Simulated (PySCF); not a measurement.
## Where the electron goes

Species: C4H11ClSi2.
Structure used (GFN2-xTB), in Å, numbered top down from 1:
```xyz
18
C4H11ClSi2 angstrom
C     -3.2302    0.5703    0.9129
C     -2.5211    0.1964   -0.1353
C     -1.2801   -0.6348   -0.0683
C     -0.0634    0.1663   -0.5381
Si     1.5612   -0.8206   -0.4358
Si     3.2950    0.5398   -1.1425
Cl     5.0379   -0.4953   -1.0964
H     -4.1064    1.1895    0.8207
H     -2.9655    0.2655    1.9126
H     -2.8059    0.5205   -1.1287
H     -1.3958   -1.5147   -0.7065
H     -1.1208   -0.9796    0.9546
H     -0.2351    0.5004   -1.5639
H      0.0107    1.0711    0.0694
H      1.7175   -1.2914    0.9505
H      1.3995   -2.0356   -1.2517
H      3.1699    1.0324   -2.5170
H      3.5238    1.7263   -0.3130
```

Level of theory: PySCF, TDDFT wB97X-D/def2-SVPD, vertical, gas phase, core orbitals frozen in the response.

Kohn–Sham orbitals with the atoms that hold most of them (Löwdin shares over 4%, at most four atoms; ? is withheld):

```json
{"orbital": "LUMO+2", "ε (eV)": "1.97", "atoms": "Si6 30%, Si5 24%, Cl7 8%, H17 6%"}
{"orbital": "LUMO+1", "ε (eV)": "1.82", "atoms": "Si6 33%, Si5 29%, H17 8%, H15 8%"}
{"orbital": "LUMO", "ε (eV)": "?", "atoms": "Si6 28%, Si5 20%, Cl7 14%, H18 6%"}
{"orbital": "HOMO", "ε (eV)": "-9.37", "atoms": "?"}
{"orbital": "HOMO-1", "ε (eV)": "-10.01", "atoms": "?"}
{"orbital": "HOMO-2", "ε (eV)": "-10.74", "atoms": "Cl7 59%, Si6 19%, H17 10%, H18 10%"}
{"orbital": "HOMO-3", "ε (eV)": "-10.91", "atoms": "C4 25%, Si5 20%, C3 9%, C2 7%"}
```

(1) Give the leading atoms of the HOMO-1.

(2) Give the leading atoms of the HOMO.

(3) What is the LUMO energy, and the HOMO–LUMO gap?

Results:

(1) Cl7 (bonded to Si) 24%; Si6 (bonded to Cl, Si and 2 H) 17%; Si5 (bonded to C, Si and 2 H) 16%; C2 (bonded to 2 C and H) 10%. By element: silicon 33%, chlorine 24%, carbon 10% or more.

(2) C1 (bonded to C and 2 H) 31%; C2 (bonded to 2 C and H) 28%; C4 (bonded to C, Si and 2 H) 9%; Si5 (bonded to C, Si and 2 H) 6%. By element: carbon 67% or more, silicon 6% or more.

(3) ε(LUMO) = 1.05 eV; the gap is 10.42 eV (0.3831 hartree).

The HOMO–LUMO gap is 10.42 eV. Where does the response calculation put the lowest singlet, and from which orbitals?

S1 is at 6.40 eV (f = 0.064), 4.03 eV below the gap, made of HOMO-1→LUMO (57%), HOMO→LUMO (34%). Its leading pair isn't HOMO and LUMO; the energies of that pair differ by 11.06 eV. 

Next come S2 at 7.17 eV (f 0.013), HOMO-1→LUMO+1 (46%), HOMO→LUMO+1 (34%), HOMO-2→LUMO (14%); S3 at 7.20 eV (f 0.0090), HOMO-2→LUMO (74%); S4 at 7.33 eV (f 0.505), HOMO→LUMO (34%), HOMO→LUMO+4 (28%), HOMO-3→LUMO (13%); S5 at 7.50 eV (f 0.133), HOMO→LUMO+3 (29%), HOMO→LUMO+2 (26%), HOMO→LUMO+5 (26%).

Löwdin shares depend on the basis, the more so with diffuse functions.

One conformer stands for the species.

Run time: the TDDFT wB97X-D/def2-SVPD run behind this (18 atoms in its input) took 47 s of wall time on one thread of Arm Neoverse V2, with a peak memory of 1 GiB. The host was shared with other jobs.
